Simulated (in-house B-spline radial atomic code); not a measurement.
The outermost shell (largest non-relativistic mean radius) with and without relativity; Dirac values are averaged over j. Computed with an all-electron radial atomic-structure program (B-spline basis): non-relativistic Hartree-Fock and Dirac-Hartree-Fock, averages of the configuration (point nuclei without relativity, finite nuclei with it).

For ions that NIST doesn't list, the configuration is carried over from the isoelectronic series.

```csv
ion,configuration,outermost shell,radius non-relativistic (bohr),radius Dirac (bohr),radius change (%),level non-relativistic (eV),level Dirac (eV),spin-orbit splitting (eV)
Rg2+,[Rn] 5f14 6d7 7s2,7s,2.9192,2.2974,-21.3,-22.612,-30.601,-
Cn2+,[Rn] 5f14 6d9 7s1,?,?,?,?,?,?,?
Fl2+,[Rn] 5f14 6d10 7s2,?,?,?,?,?,?,?
Mc2+,[Rn] 5f14 6d10 7s2 7p1,7p,3.0162,2.7796,-7.8443,-20.965,-22.612,7.4336
Lv2+,[Rn] 5f14 6d10 7s2 7p2,7p,2.8541,2.638,-7.5712,-22.730,-24.582,9.0447
Ts2+,[Rn] 5f14 6d10 7s2 7p3,7p,2.7152,2.5152,-7.3691,-24.488,-26.578,10.8
Og2+,[Rn] 5f14 6d10 7s2 7p4,7p,2.5942,2.407,-7.2168,-26.249,-28.607,12.707
```

Problem. Fill in the row of Cn2+.

Solution. outermost shell: 7s; radius non-relativistic (bohr): 2.9597; radius Dirac (bohr): 2.2547; radius change (%): -23.82; level non-relativistic (eV): -22.023; level Dirac (eV): -31.347.

Problem. Fill in the row of Fl2+.

Solution. outermost shell: 7s; radius non-relativistic (bohr): 2.7728; radius Dirac (bohr): 2.1077; radius change (%): -23.987; level non-relativistic (eV): -23.869; level Dirac (eV): -34.257.

Run times: 14 timed runs behind this needed 0.12 to 2.4 s of wall time each (median 1.1 s), on one thread (processor not recorded).
